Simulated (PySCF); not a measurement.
Input for PySCF:
```python
from pyscf import gto, scf, dft

mol = gto.Mole()
mol.atom = '''
    Se   -0.00300693    0.00470149    0.44248318
    Cl    1.06172155   -1.32656609   -0.82096840
    Cl    1.81230429    1.45883554    0.39654014
    Cl   -1.05027581    1.30867012   -0.86332068
    Cl   -1.81773616   -1.45034255    0.40278258
'''
mol.basis = 'sto-3g'
mol.verbose = 4
mol.build()

mf = dft.RKS(mol)
mf.xc = 'bp86'
mf.kernel()
```

Task: What does this run give for the dipole moment, HOMO-LUMO gap, HOMO energy, nuclear repulsion energy, Mulliken (on the basis functions themselves) charges in atom order?

Result: 
- dipole moment: 0.29 D
- HOMO-LUMO gap: 2.37 eV
- HOMO energy: -5.13 eV
- nuclear repulsion energy: 824.7794 Eh
- Mulliken (on the basis functions themselves) charges in atom order: Se1 0.72, Cl2 -0.09, Cl3 -0.27, Cl4 -0.09, Cl5 -0.27
